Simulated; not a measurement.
The numbers below are computed, except where a source is named.
Ra2+, 86 electrons, occupied as [Rn] (the NIST ground configuration).

Level of theory: scalar-relativistic Kohn-Sham, LDA (Slater exchange, Perdew-Wang correlation), spin-polarised, spherical densities, point nucleus (a radial shooting solver on a logarithmic mesh with Libxc functionals).

Energy parts (hartree):
| part | energy |
|---|---|
| total | -24960.9421 |
| kinetic | 28873.0554 |
| electron-nucleus | -62772.3042 |
| Hartree | 9361.5764 |
| exchange-correlation | -423.2698 |

Orbitals (lengths in bohr, moments of r in powers of bohr; <r^-3> diverges for s and p1/2; r(max) is where P^2 peaks; r(90%) holds 90 % of the orbital's charge):
[
 {"orbital": "1s", "occ.": "2", "eigenvalue (hartree)": "-3828.464", "r(max)": "0.008778", "<r^-3>": "-", "r(90%)": "0.0268"},
 {"orbital": "2s", "occ.": "2", "eigenvalue (hartree)": "-704.0056", "r(max)": "0.05165", "<r^-3>": "-", "r(90%)": "0.0954"},
 {"orbital": "2p", "occ.": "6", "eigenvalue (hartree)": "-593.2081", "r(max)": "0.04365", "<r^-3>": "39410", "r(90%)": "0.0922"},
 {"orbital": "3s", "occ.": "2", "eigenvalue (hartree)": "-174.9651", "r(max)": "0.1459", "<r^-3>": "-", "r(90%)": "0.232"},
 {"orbital": "3p", "occ.": "6", "eigenvalue (hartree)": "-143.8582", "r(max)": "0.1476", "<r^-3>": "9392", "r(90%)": "0.241"},
 {"orbital": "3d", "occ.": "10", "eigenvalue (hartree)": "-115.0409", "r(max)": "0.1204", "<r^-3>": "1084", "r(90%)": "0.226"},
 {"orbital": "4s", "occ.": "2", "eigenvalue (hartree)": "-43.24185", "r(max)": "0.3259", "<r^-3>": "-", "r(90%)": "0.492"},
 {"orbital": "4p", "occ.": "6", "eigenvalue (hartree)": "-33.06663", "r(max)": "0.3465", "<r^-3>": "2409", "r(90%)": "0.533"},
 {"orbital": "4d", "occ.": "10", "eigenvalue (hartree)": "-22.21941", "r(max)": "0.3504", "<r^-3>": "250.6", "r(90%)": "0.570"},
 {"orbital": "4f", "occ.": "14", "eigenvalue (hartree)": "-10.48678", "r(max)": "0.3076", "<r^-3>": "54.35", "r(90%)": "0.606"},
 {"orbital": "5s", "occ.": "2", "eigenvalue (hartree)": "-9.37450", "r(max)": "0.6879", "<r^-3>": "-", "r(90%)": "1.03"},
 {"orbital": "5p", "occ.": "6", "eigenvalue (hartree)": "-6.32572", "r(max)": "0.7648", "<r^-3>": "531.1", "r(90%)": "1.18"},
 {"orbital": "5d", "occ.": "10", "eigenvalue (hartree)": "-3.00455", "r(max)": "0.8815", "<r^-3>": "42.55", "r(90%)": "1.46"},
 {"orbital": "6s", "occ.": "2", "eigenvalue (hartree)": "-1.74799", "r(max)": "1.512", "<r^-3>": "-", "r(90%)": "2.37"},
 {"orbital": "6p", "occ.": "6", "eigenvalue (hartree)": "-1.06078", "r(max)": "1.824", "<r^-3>": "78.11", "r(90%)": "2.97"},
 {"orbital": "7s", "occ.": "0", "eigenvalue (hartree)": "-0.46535", "r(max)": "3.558", "<r^-3>": "-", "r(90%)": "5.47"},
 {"orbital": "5f", "occ.": "0", "eigenvalue (hartree)": "-0.31019", "r(max)": "1.428", "<r^-3>": "2.061", "r(90%)": "3.91"}
]

The highest occupied level is 6p at -28.865 eV. For comparison, the ionisation energy in NIST's Atomic Spectra Database is 31 eV (theoretical). In exact Kohn-Sham theory the highest level is minus the ionisation energy, but local and semilocal functionals leave it too shallow, through self-interaction and a potential that decays too fast; potentials with the right tail come closer. The density falls to 0.001 e/bohr^3 at r = 3.92 bohr. Summed over all electrons, <r^2> = 57.75 bohr^2, which gives a Langevin (diamagnetic) susceptibility term of -45.7 x 10^-6 cm^3/mol.

Beside tabulated values, note that scalar-relativistic runs lack spin-orbit coupling.

The calculation behind this took 0.46 s (wall time) on one thread (processor not recorded).
